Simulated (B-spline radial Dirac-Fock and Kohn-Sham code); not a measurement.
Atomic SCF run for U

ΔSCF core binding energies without Breit or QED terms, calculated with a B-spline atomic structure program. Keys: rel is the Hamiltonian (dirac, or spin-free x2c and nr, where L3 and M5 stand for the whole 2p and 3d shells), method is hf or an exchange,correlation pair (spin-unpolarised, also for the hole states), nuc the nuclear model, radius_factor scales its radius, rmax is the box in bohr, h the logarithmic mesh step, order the B-spline order, points the quadrature points per cell, c_factor scales the speed of light, and damp, ndamp, maxit and tol steer the iteration. The run stops when the commutator error falls below 10·tol·max(1, Z/10), or the numerical noise floor, and the energy has settled to about 1e-8 Ha; the virial ratio is −V/T.

Input (task.json):

```json
{"items": [{"Z": 92, "q": 0, "cfg": [[1, 0, 2], [2, 0, 2], [2, 1, 6], [3, 0, 2], [3, 1, 6], [3, 2, 10], [4, 0, 2], [4, 1, 6], [4, 2, 10], [4, 3, 14], [5, 0, 2], [5, 1, 6], [5, 2, 10], [5, 3, 3], [6, 0, 2], [6, 1, 6], [6, 2, 1], [7, 0, 2]], "A": 238, "rrms": 5.8571, "do": "settings", "holes": ["K", "L3", "M5"],
  "settings": [{"rel": "dirac", "method": "hf", "nuc": "fermi", "radius_factor": 1.0, "rmax": 45.0, "h": 0.3, "order": 8, "points": 10, "c_factor": 1.0, "maxit": 5, "damp": 0.5, "ndamp": 3, "tol": 1e-08}]}]}
```

Command: `python xray2_run.py task.json out`

Ground-state iterations:

```
iter   energy (Ha)        error
   1   -28046.20021775  3.65e+00
   2   -28050.26008494  2.77e-01
   3   -28051.96549501  8.49e-02
   4   -28052.15919570  3.33e-02
   5   -28052.19149873  1.20e-02
```

The ground state had not converged after 5 iterations, with total energy -28052.19150 Ha, virial ratio 1.81820 and highest orbital energy -4.91 eV. ΔSCF binding energies: K (1s) 116333.7 eV, L3 (2p3/2) 17230.6 eV, M5 (3d5/2) 3565.2 eV (not all states converged, so these are not final).

**Question.** One setting is unsound. Which, and why?

**Answer.** maxit ends the run before self-consistency. With the default settings (Dirac Hartree-Fock): The ground state converged in 12 iterations, with total energy -28052.19726 Ha, virial ratio 1.81829 and highest orbital energy -4.99 eV. ΔSCF binding energies: K (1s) 116333.8 eV, L3 (2p3/2) 17230.7 eV, M5 (3d5/2) 3565.2 eV.
